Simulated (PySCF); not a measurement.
Removal energies of Bk⁶¹⁺ from EOM-IP-GCCSD

Reference: closed-shell Bk⁶¹⁺, [Kr]; one electron is removed. Calculated with PySCF 2.14, two-component X2C-1e with screened spin-orbit coupling, an uncontracted even-tempered set (18 s from 4.7 bohr⁻², ratio 2.6; 16 p from 6.1 bohr⁻², ratio 2.6; 11 d from 6.1 bohr⁻², ratio 2.6; 5 f from 6.3 bohr⁻², ratio 2.8); frozen [Ar] 3d10; the 112 highest virtual spinors dropped; of the others 74 kept and the rest restored at second order. No Breit or QED terms. Binding energies in eV.

| level | Koopmans | second order | EOM-CCSD |
| --- | --- | --- | --- |
| 4p1/2 | 4612.8 | 4612.6 | 4612.5 |
| 4p3/2 | 4202.7 | 4203.9 | 4204.1 |

For comparison, the ionisation energy of Bk⁶¹⁺ is 4202 ± 12 eV (theoretical estimate listed by NIST; NIST Atomic Spectra Database, ionization energies).

Run time: the PySCF run behind this took 2.8 s of wall time on one thread of Arm Neoverse V1. The host was shared with other jobs, which can slow a run. Work shared with other runs, such as the integrals, isn't counted.
